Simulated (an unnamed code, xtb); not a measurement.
Ranking isomers of C2H7AlBe

5 gas-phase structures of C2H7AlBe, found in a search over its isomers (lower ones may exist). Each was relaxed with GFN2-xTB:

A. `[CH3][Be][CH2][AlH2]`, a singlet
B. a singlet given by its coordinates
C. a singlet given by its coordinates
D. `[BeH][CH2][AlH][CH3]`, a singlet
E. `[BeH][AlH][CH2]C`, a singlet

B (Å):

```json
{"atom": "C", "x (Å)": "0.0846", "y (Å)": "0.8844", "z (Å)": "1.0617"}
{"atom": "C", "x (Å)": "-0.2564", "y (Å)": "-2.4957", "z (Å)": "-0.1359"}
{"atom": "Al", "x (Å)": "-0.6690", "y (Å)": "-0.9460", "z (Å)": "1.0453"}
{"atom": "Be", "x (Å)": "-1.0293", "y (Å)": "1.3679", "z (Å)": "-0.1148"}
{"atom": "H", "x (Å)": "-1.9076", "y (Å)": "1.6075", "z (Å)": "-1.0211"}
{"atom": "H", "x (Å)": "-0.0229", "y (Å)": "1.2869", "z (Å)": "2.0754"}
{"atom": "H", "x (Å)": "1.1571", "y (Å)": "0.8770", "z (Å)": "0.8423"}
{"atom": "H", "x (Å)": "-1.8131", "y (Å)": "-1.2459", "z (Å)": "2.0644"}
{"atom": "H", "x (Å)": "0.7771", "y (Å)": "-2.8533", "z (Å)": "-0.0473"}
{"atom": "H", "x (Å)": "-0.4121", "y (Å)": "-2.2954", "z (Å)": "-1.2039"}
{"atom": "H", "x (Å)": "-0.9007", "y (Å)": "-3.3496", "z (Å)": "0.1153"}
```

Close contacts (Å): C1–Al3 1.98, C1–Be4 1.69, C2–Al3 1.99, Al3–Be4 2.61, C1–H6 1.10, C1–H7 1.09, C2–H9 1.10, C2–H10 1.10, C2–H11 1.10, Al3–H8 1.56, Be4–H5 1.28.

C (Å):

```yaml
atoms:
  - { symbol: C, position_ang: [-1.0337, -0.8682, -0.4017] }
  - { symbol: C, position_ang: [-0.3859, -0.3628, 0.9512] }
  - { symbol: Al, position_ang: [-0.3299, 1.3528, -0.0184] }
  - { symbol: Be, position_ang: [-0.9669, -2.2027, 0.5993] }
  - { symbol: H, position_ang: [-0.9707, -3.2868, 1.2697] }
  - { symbol: H, position_ang: [-1.9524, -0.3051, -0.6184] }
  - { symbol: H, position_ang: [-0.3455, -0.6947, -1.2415] }
  - { symbol: H, position_ang: [0.5528, -0.8795, 1.1762] }
  - { symbol: H, position_ang: [-1.0641, -0.4843, 1.8021] }
  - { symbol: H, position_ang: [0.9195, 1.7696, -0.8313] }
  - { symbol: H, position_ang: [-1.5224, 2.3379, 0.0204] }
```

Close contacts (Å): C1–C2 1.58, C1–Al3 2.36, C1–Be4 1.67, C2–Al3 1.97, C2–Be4 1.96, C1–H6 1.10, C1–H7 1.10, C2–H8 1.09, C2–H9 1.09, Al3–H10 1.55, Al3–H11 1.55, Be4–H5 1.27.

Q: Make a reasoned guess at their ranking by r2SCAN-D4/def2-SVP single-point energy.

A: Calculated order at r2SCAN-D4/def2-SVP: A (0.0), D (12.1), B (19.6), C (96.1), E (119.6) kJ/mol.

Energies above the lowest of each column, in kJ/mol; the last columns are at B3LYP-D3(BJ)/def2-SVP geometries and were run for some of them only (a dash: not run or not comparable):

```csv
structure,GFN2-xTB,HF/STO-3G,r2SCAN-D4/def2-SVP,B3LYP-D3(BJ)/def2-SVP,CCSD(T)/def2-TZVP
A,98.7,19.1,0.0,0.0,0.0
D,27.7,0.0,12.1,9.9,6.8
B,28.6,5.3,19.6,relaxes to D,–
C,0.0,150.9,96.1,–,–
E,51.5,53.0,119.6,–,–
```

CCSD(T)/def2-TZVP puts A lowest of those it was run on; GFN2-xTB picks C, HF/STO-3G picks D. Some further structures that were screened fall inside this span and aren't listed. Flexible structures stand in one conformer each, not always the lowest. Frequencies (B3LYP-D3(BJ)/def2-SVP) were run for A, D alone.

Over these structures GFN2-xTB departs from r2SCAN-D4/def2-SVP by 59.2 kJ/mol on average once a common shift is removed. The r2SCAN-D4/def2-SVP energy: about 1.5 s on a shared host (unnamed code, xtb 6.7.1).

Hardware used for the timed runs behind this: 2 threads of Arm Neoverse V1. The machines were shared with other jobs. The unnamed code was a development build.
